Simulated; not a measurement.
A geometry optimisation was started from the structure below. OH3, start shape: trigonal planar.

```xyz
4

O      0.0000     0.0000     0.0000
H      0.9521     0.0000     0.0000
H     -0.4761     0.8246     0.0000
H     -0.4761    -0.8246     0.0000
```
Charge 0, spin multiplicity 2.

### Question
What does the optimisation end at, by Hartree-Fock/def2-TZVP, unrestricted?

### Answer
After 4 energy evaluations the energy has fallen by 0.160 eV and the intended bonds are there, in a shape that is trigonal planar. The end point (D3h): first-order saddle, 648i cm⁻¹. The lowest imaginary mode moves mainly H2, H3, H4. The symmetry of the start probably held the run here.
Followed downhill from there, the structure relaxes by a further 0.116 eV and now the bonds are those of the previous point, in a shape that is pyramidal, angles summing to 327° (now against before: sorted bond angles differing by up to 11°). The end point (C3v): minimum.

Final geometry:
Bonds (Å): O1–H2 1.003, O1–H3 1.003, O1–H4 1.003; angles (°): H2–O1–H3 108.9, H2–O1–H4 108.9, H3–O1–H4 108.9.

At the end point <S²> = 0.75. Bonds are judged by distance (1.2 times the sum of covalent radii, 1.32 for bridging hydrogen, 1.5 where pieces are held stiffly; atoms across a flat four-ring of two O, N, S or halogen bridges, and doubly bridged s-block atoms, are not joined).
